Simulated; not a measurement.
Species: Sg III. Configuration: [Rn] 5f14 6d3 7s1. Method: non-relativistic Kohn-Sham, LDA (Slater exchange, Perdew-Wang correlation), spin-polarised, spherical densities, point nucleus; open shells are filled with parallel spins first (spin-orbit coupling, left out, can overturn this in heavy ions); relativity is left out, which matters for an element this heavy; computed with a radial shooting solver on a logarithmic mesh with Libxc functionals.

X-ray form factor f0, the Fourier transform of the density (f0(0) = 104):

| sin(theta)/lambda (1/angstrom) | f0 (electrons) |
|---|---|
| 0.05 | 102.828 |
| 0.1 | 99.674 |
| 0.15 | 95.313 |
| 0.2 | 90.439 |
| 0.25 | 85.470 |
| 0.3 | 80.625 |
| 0.4 | 71.737 |
| 0.5 | 64.139 |
| 0.6 | 57.727 |
| 0.8 | 47.670 |
| 1 | 40.454 |
| 1.25 | 34.111 |
| 1.5 | 29.237 |
| 2 | 21.238 |

Time and hardware: the calculation behind this needed 0.34 s on one thread (processor not recorded).
